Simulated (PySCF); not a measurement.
F2H4Si2, SMILES [SiH2](F)[SiH2]F. Heavy atoms are numbered as in [SiH2:1]([F:2])[SiH2:3][F:4]. Hydrogens are named by the atom that carries them.

Geometry optimised at r2SCAN-D4/def2-SVP. The values are those of a single conformer.

The numbers are results of CAM-B3LYP/def2-TZVP in PySCF, not measurements.

Atomic charges (e), one atom of each kind:

```tsv
atom	meta-Löwdin	IAO
Si1 (SiH2)	…	0.82
F2	…	-0.55
H on Si1	…	-0.13
```

Q: Some entries are withheld; supply them. (Estimate from the structure and the level; the computed values follow.)

A: 
- Si1 (SiH2), meta-Löwdin: 0.71
- F2, meta-Löwdin: -0.51
- H on Si1, meta-Löwdin: -0.10

Computed Mayer and Wiberg (Löwdin basis) orders of the bonds:
```json
[
 {"bond": "Si1–F2", "Mayer": "1.05", "Wiberg": "1.69"},
 {"bond": "Si1–Si3", "Mayer": "0.93", "Wiberg": "1.11"},
 {"bond": "Si3–F4", "Mayer": "1.05", "Wiberg": "1.69"}
]
```
